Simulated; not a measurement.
Species: Bk63+. Configuration: [Ar] 3d10 4s2 4p4.

Calculated with a radial shooting solver on a logarithmic mesh with Libxc functionals: Dirac Kohn-Sham, BLYP, spin-unpolarised, spherical densities, finite nucleus; open shells fill j = l - 1/2 first; Fermi nuclear charge, rms radius 5.82 fm (estimated from 0.836 A^(1/3) + 0.57 fm).

Energy parts (hartree):
part                       energy
total                 -28814.4363
kinetic                37163.1319
electron-nucleus      -70331.4555
Hartree                 4727.8715
exchange-correlation    -373.9843

Orbitals (lengths in bohr, moments of r in powers of bohr; <r^-3> diverges for s and p1/2):
orbital,occ.,eigenvalue (hartree),<r>,<r^2>,<r^4>,<r^-3>,small-component weight
1s1/2,2,-4983.263,0.01260,0.0002249,1.473e-07,-,1.44e-01
2s1/2,2,-1064.364,0.05195,0.003272,0.00001928,-,3.45e-02
2p1/2,2,-1034.784,0.04170,0.002222,0.00001080,-,3.47e-02
2p3/2,4,-850.6081,0.05258,0.003371,0.00002232,43080,2.87e-02
3s1/2,2,-372.0486,0.1337,0.02061,0.0006414,-,1.23e-02
3p1/2,2,-358.7853,0.1250,0.01833,0.0005328,-,1.22e-02
3p3/2,4,-314.1194,0.1433,0.02385,0.0008780,11440,1.06e-02
3d3/2,4,-293.8571,0.1229,0.01762,0.0005344,2051,1.04e-02
3d5/2,6,-284.9359,0.1282,0.01905,0.0006136,1531,9.97e-03
4s1/2,2,-180.5172,0.2664,0.08014,0.008938,-,5.61e-03
4p1/2,2,-174.5857,0.2607,0.07742,0.008498,-,5.53e-03
4p3/2,2,-159.1382,0.2868,0.09342,0.01224,4139,4.98e-03

The highest occupied level is 4p3/2 at -4330.4 eV. For comparison, the ionisation energy in NIST's Atomic Spectra Database is 4365 eV (theoretical). In exact Kohn-Sham theory the highest level is minus the ionisation energy, but local and semilocal functionals leave it too shallow, through self-interaction and a potential that decays too fast; potentials with the right tail come closer. Summed over all electrons, <r^2> = 0.8850 bohr^2, which gives a Langevin (diamagnetic) susceptibility term of -0.701 x 10^-6 cm^3/mol. The electron density at the nucleus is 9.468e+06 e/bohr^3. The density falls to 0.001 e/bohr^3 at r = 0.73 bohr.

Beside tabulated values, note that spin-unpolarised runs miss the spin-polarisation part of the exchange energy of open shells.

The calculation behind this took 0.09 s of wall time on one thread (processor not recorded).
